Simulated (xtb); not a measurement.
xtb input (GFN2-xTB):

```bash
xtb mol.xyz --gfn 2 --ohess tight --chrg 0 --uhf 0
```
mol.xyz:
```
4

O      1.36276511    -0.18990370    -0.28138072
S      0.18401944    -0.02467635     0.51000731
F     -0.67916760     1.27895256    -0.15870848
F     -0.87906277    -1.13096249    -0.10481182
```

Output:

```
-----------------------------------------------------------
     |                   =====================                   |
     |                           x T B                           |
     |                   =====================                   |
     |                         S. Grimme                         |
     |          Mulliken Center for Theoretical Chemistry        |
     |                    University of Bonn                     |
      -----------------------------------------------------------

   xtb is free software: you can redistribute it and/or modify it under
   the terms of the GNU Lesser General Public License as published by
   the Free Software Foundation, either version 3 of the License, or
   (at your option) any later version.

   xtb is distributed in the hope that it will be useful,
   but WITHOUT ANY WARRANTY; without even the implied warranty of
   MERCHANTABILITY or FITNESS FOR A PARTICULAR PURPOSE.  See the
   GNU Lesser General Public License for more details.

   Cite this work as:
   * C. Bannwarth, E. Caldeweyher, S. Ehlert, A. Hansen, P. Pracht,
     J. Seibert, S. Spicher, S. Grimme, WIREs Comput. Mol. Sci., 2020, 11,
     e01493. DOI: 10.1002/wcms.1493

   for GFN2-xTB:
   * C. Bannwarth, S. Ehlert and S. Grimme., J. Chem. Theory Comput., 2019,
     15, 1652-1671. DOI: 10.1021/acs.jctc.8b01176
   for GFN1-xTB:
   * S. Grimme, C. Bannwarth, P. Shushkov, J. Chem. Theory Comput., 2017,
     13, 1989-2009. DOI: 10.1021/acs.jctc.7b00118
   for GFN0-xTB:
   * P. Pracht, E. Caldeweyher, S. Ehlert, S. Grimme, ChemRxiv, 2019, preprint.
     DOI: 10.26434/chemrxiv.8326202.v1
   for GFN-FF:
   * S. Spicher and S. Grimme, Angew. Chem. Int. Ed., 2020, 59, 15665-15673.
     DOI: 10.1002/anie.202004239

   for ALPB and GBSA implicit solvation:
   * S. Ehlert, M. Stahn, S. Spicher, S. Grimme, J. Chem. Theory Comput.,
     2021, 17, 4250-4261. DOI: 10.1021/acs.jctc.1c00471

   for ddCOSMO and CPCM-X implicit solvation:
   * M. Stahn, S. Ehlert, S. Grimme, J. Phys. Chem. A,
     2023, XX, XXXX-XXXX. DOI: 10.1021/acs.jpca.3c04382

   for DFT-D4:
   * E. Caldeweyher, C. Bannwarth and S. Grimme, J. Chem. Phys., 2017,
     147, 034112. DOI: 10.1063/1.4993215
   * E. Caldeweyher, S. Ehlert, A. Hansen, H. Neugebauer, S. Spicher,
     C. Bannwarth and S. Grimme, J. Chem. Phys., 2019, 150, 154122.
     DOI: 10.1063/1.5090222
   * E. Caldeweyher, J.-M. Mewes, S. Ehlert and S. Grimme, Phys. Chem. Chem. Phys.
     2020, 22, 8499-8512. DOI: 10.1039/D0CP00502A

   for sTDA-xTB:
   * S. Grimme and C. Bannwarth, J. Chem. Phys., 2016, 145, 054103.
     DOI: 10.1063/1.4959605

   in the mass-spec context:
   * V. Asgeirsson, C. Bauer and S. Grimme, Chem. Sci., 2017, 8, 4879.
[...]
                 x           y           z       tot (Debye)
 q only:        0.198       0.017       1.636
   full:        0.127       0.019       1.428       3.645
molecular quadrupole (traceless):
                xx          xy          yy          xz          yz          zz
 q only:       -3.589       0.211      -1.772       1.313      -0.046       5.362
  q+dip:       -3.982       0.246      -1.759       0.934       0.011       5.741
   full:       -4.012       0.302      -1.327       1.272      -0.043       5.339

           -------------------------------------------------
          |                Geometry Summary                 |
           -------------------------------------------------

      molecular mass/u    :       86.0609986
   center of mass at/Å    :       -0.0210863      -0.0128184       0.0765549
  moments of inertia/u·Å² :        0.6374277E+02   0.6420005E+02   0.1098229E+03
rotational constants/cm⁻¹ :        0.2644635E+00   0.2625798E+00   0.1534983E+00

 * 1 selected distances

     #   Z          #   Z                                           value/Å
     1   8 O        2  16 S                                       1.4098289 (max)

 * 1 distinct bonds (by element types)

   Z      Z             #   av. dist./Å        max./Å        min./Å
   8 O   16 S           1     1.4098289     1.4098289     1.4098289

           -------------------------------------------------
          |               Frequency Printout                |
           -------------------------------------------------
 projected vibrational frequencies (cm⁻¹)
eigval :       -0.00    -0.00    -0.00     0.00     0.00     0.00
eigval :      252.75   321.65   411.33   616.25   693.82  1303.79
 reduced masses (amu)
   1: 23.37   2: 22.55   3: 18.32   4: 23.49   5: 19.86   6: 19.56   7: 20.01   8: 18.67
   9: 21.19  10: 24.74  11: 24.98  12: 21.45
 IR intensities (km·mol⁻¹)
   1:  0.72   2:  2.49   3:  5.92   4:  1.05   5:  0.93   6:  6.42   7: 10.38   8: 16.04
   9: 69.16  10:360.17  11:354.01  12:383.45
 Raman intensities (Ä⁴*amu⁻¹)
   1:  0.00   2:  0.00   3:  0.00   4:  0.00   5:  0.00   6:  0.00   7:  0.00   8:  0.00
   9:  0.00  10:  0.00  11:  0.00  12:  0.00
 output can be read by thermo (or use thermo option).
 writing <g98.out> molden fake output.
 recommended (thermochemical) frequency scaling factor: 1.0
           -------------------------------------------------
          |             Thermodynamic Functions             |
           -------------------------------------------------

cs  symmetry found (for desy threshold:  0.10E+00) used in thermo

          ...................................................
          :                      SETUP                      :
          :.................................................:
          :  # frequencies                           6      :
          :  # imaginary freq.                       0      :
          :  linear?                             false      :
          :  only rotor calc.                    false      :
          :  symmetry                               cs      :
          :  rotational number                       1      :
          :  scaling factor                  1.0000000      :
Note: The following floating-point exceptions are signalling: IEEE_DENORMAL
normal termination of xtb
          :  rotor cutoff                   50.0000000 cm⁻¹ :
          :  imag. cutoff                  -20.0000000 cm⁻¹ :
          :.................................................:

    mode    ω/cm⁻¹     T·S(HO)/kcal·mol⁻¹    T·S(FR)/kcal·mol⁻¹   T·S(vib)
   ------------------------------------------------------------------------
       1    252.75    -0.51023 ( 99.85%)    -0.57628 (  0.15%)    -0.51033
   ------------------------------------------------------------------------

   temp. (K)  partition function   enthalpy   heat capacity  entropy
                                   cal/mol     cal/K/mol   cal/K/mol   J/K/mol
 298.15  VIB   2.28                  911.363      6.819      4.699
         ROT  0.512E+05              888.752      2.981     24.530
         INT  0.117E+06             1800.115      9.800     29.229
         TR   0.772E+27             1481.254      4.968     39.253
         TOT                        3281.3688    14.7682    68.4816   286.5271

       T/K    H(0)-H(T)+PV         H(T)/Eh          T*S/Eh         G(T)/Eh
   ------------------------------------------------------------------------
    298.15    0.522919E-02    0.134297E-01    0.325378E-01   -0.191081E-01
   ------------------------------------------------------------------------

         :::::::::::::::::::::::::::::::::::::::::::::::::::::
         ::                  THERMODYNAMIC                  ::
         :::::::::::::::::::::::::::::::::::::::::::::::::::::
         :: total free energy         -16.841588670494 Eh   ::
         ::.................................................::
         :: total energy              -16.822480531983 Eh   ::
         :: zero point energy           0.008200492405 Eh   ::
         :: G(RRHO) w/o ZPVE           -0.027308630915 Eh   ::
         :: G(RRHO) contrib.           -0.019108138511 Eh   ::
         :::::::::::::::::::::::::::::::::::::::::::::::::::::

optimized geometry written to: xtbopt.xyz

           -------------------------------------------------
          | TOTAL ENERGY              -16.822480531983 Eh   |
          | TOTAL ENTHALPY            -16.809050845517 Eh   |
          | TOTAL FREE ENERGY         -16.841588670494 Eh   |
          | GRADIENT NORM               0.000224773139 Eh/α |
          | HOMO-LUMO GAP               6.004105951483 eV   |
           -------------------------------------------------

------------------------------------------------------------------------
------------------------------------------------------------------------
 total:
 SCF:
 ANC optimizer:
 analytical hessian:
```
